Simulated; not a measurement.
`[CH3][Al]([F])[CH2][SiH3]` + CH₃OH → `C[O][Al]([CH3])[F]` + `C[SiH3]`  (ligand exchange at the Al–C bond)

Calculated with an electronic-structure code (gas phase, PBE0-D4/def2-TZVP geometries, no zero-point term in ΔE). CCSD(T)/CBS is the MP2 limit (def2-TZVPP, def2-QZVPP) plus CCSD(T) − MP2 in def2-TZVPP, frozen cores. This one scheme is used for every species. DFT in def2-TZVPP. One conformer a species, not always the lowest.

`[CH3][Al]([F])[CH2][SiH3]`:

Cartesian coordinates in Å:
```
C -1.838 -1.404 -0.539
Al -0.661 0.068 -0.993
F -1.245 1.262 -1.982
C 1.171 0.268 -0.383
Si 1.336 1.034 1.310
H -1.741 -2.215 -1.269
H -1.598 -1.826 0.440
H -2.887 -1.100 -0.537
H 1.729 0.881 -1.098
H 1.640 -0.723 -0.347
H 0.589 0.221 2.313
H 0.753 2.404 1.321
H 2.750 1.129 1.765
```

CH₃OH:

Cartesian coordinates in Å:
```
C -0.243 0.155 -0.209
O 0.759 0.081 0.778
H -0.547 1.199 -0.280
H -1.128 -0.441 0.047
H 0.118 -0.162 -1.196
H 1.041 -0.832 0.859
```

`C[O][Al]([CH3])[F]`:

```xyz
11

C    -1.552    0.544    1.551
O    -0.724    0.489    0.425
Al    0.518   -0.495   -0.124
C     1.398   -0.164   -1.809
F     0.975   -1.770    0.827
H    -1.420    1.500    2.067
H    -2.601    0.467    1.249
H    -1.342   -0.261    2.265
H     2.465    0.022   -1.662
H     1.316   -1.031   -2.470
H     0.968    0.699   -2.321
```

`C[SiH3]`:

```xyz
8

C     0.575    0.801    0.061
Si   -0.514   -0.716   -0.055
H     1.570    0.536    0.424
H     0.146    1.534    0.747
H     0.685    1.274   -0.917
H     0.073   -1.715   -0.988
H    -1.869   -0.355   -0.552
H    -0.665   -1.359    1.279
```

CCSD(T)/CBS gives -1.30 eV.

Question: Another level gave -1.34 eV. Which?
A. MP2/def2-TZVPP
B. B2PLYP/def2-TZVPP
C. HF/def2-TZVPP
D. PBE0/def2-TZVPP

Answer: A. MP2/def2-TZVPP -1.34, PBE0 -1.25, HF/def2-TZVPP -1.47, B2PLYP -1.39 eV.

Largest T1 diagnostic among the species: 0.012.

The D4 term adds +0.03 eV with B3LYP and +0.02 eV with PBE0; it sums over pairs of atoms, weighted by their polarisabilities, and B3LYP, whose exchange is more repulsive, gets the larger term. In def2-TZVPP, CCSD(T) changes the Hartree–Fock value by +0.15 eV (the triples alone add +0.03 eV) and MP2 changes it by +0.14 eV.

B3LYP here is the variant with VWN-RPA as its local correlation; programs differ in this.

CCSD(T)/CBS has its own doubt, a few kJ/mol and more with outer-core shells, so smaller differences from it don't rank the levels.

Wall-clock times of runs on species here (6 to 13 atoms): PBE0-D4/def2-TZVPP single point (4 runs), 0.7 to 6.5 s each on 2 to 4 threads; PBE0-D4/def2-TZVP relaxation (4 runs), 2.9 s to 5.7 min each on 2 to 4 threads; PBE0-D4/def2-TZVP vibrational analysis (3 runs), 18 s to 1.7 min each on 2 to 4 threads; MP2/def2-QZVPP single point (2 runs), 14 to 47 s each on 4 threads; CCSD(T)/def2-TZVPP single point (4 runs), 3.9 s to 6.4 min each on 2 to 4 threads; CCSD(T)/def2-QZVPP single point, 87 s on 2 threads. They ran on Arm Neoverse N1 or Arm Neoverse V2 (where recorded). Some hosts were shared with other jobs. The program was a development build.
